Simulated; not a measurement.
Reactions of C₃H₉N, SMILES `CC(C)N`.

Program: an electronic-structure code. Geometries: PBE0-D4/def2-TZVP. ΔE: electronic, gas phase. CBS: MP2 limit from def2 TZ/QZ plus the TZ coupled-cluster correction, frozen cores. This one scheme is used for every species. Functionals use def2-TZVPP. B3LYP here is the variant with VWN-RPA as its local correlation; programs differ in this. For Br, Ga outer-core shells are correlated without core-valence functions, which leaves a few kJ/mol of doubt a bond. Scalar relativity is left out up to krypton. Each species was taken in one conformer, which may not be the lowest.

```csv
reaction,CCSD(T)/CBS(def2) (kJ/mol)
`CC(C)N` + `CCCCCC(C)C` → `CCCCCC(C)(C)C` + `CCN`,?
`CC(C)N` + H₂ → `CCN` + CH₄,-54
`CC(C)N` + `[OH][GaH][SH]` → `C[CH](C)[Ga]([OH])[SH]` + NH₃,?
`CC(C)N` + `C=C=C=N` → `CC=C=C=N` + `CCN`,?
`CC(C)N` + `BF` → `CC(N)BF` + CH₄,-38
`CC(C)N` + NH₃ → `CC(N)N` + CH₄,14
`CC(C)N` + `BNC(C)C` → `BN(C(C)C)C(C)C` + NH₃,-6
`CC(C)N` + `C[NH][Ga]([Cl])[Cl]` → `C[N](C)[Ga]([Cl])[Cl]` + `CCN`,38
`CC(C)N` + `COB(O)Br` → `COB(Br)OC` + `CCN`,66
```

Task: Fill in the missing values. (Best estimate.)

Result: the program gave: `CC(C)N` + `CCCCCC(C)C` → `CCCCCC(C)(C)C` + `CCN`: +8.1 kJ/mol; `CC(C)N` + `[OH][GaH][SH]` → `C[CH](C)[Ga]([OH])[SH]` + NH₃: -49.5 kJ/mol; `CC(C)N` + `C=C=C=N` → `CC=C=C=N` + `CCN`: -2.4 kJ/mol.

Largest T1 diagnostic: 0.016, for `C=C=C=N`.

Wall-clock times of runs on species here: PBE0-D4/def2-TZVP vibrational analysis (15 runs), 0.15 s to 3.5 min each. They ran on 2 to 4 threads of various AMD EPYC, Arm Neoverse and Intel Xeon processors (where recorded), plus one NVIDIA H100 GPU for one of the runs. Some shared hosts and GPUs; development build.
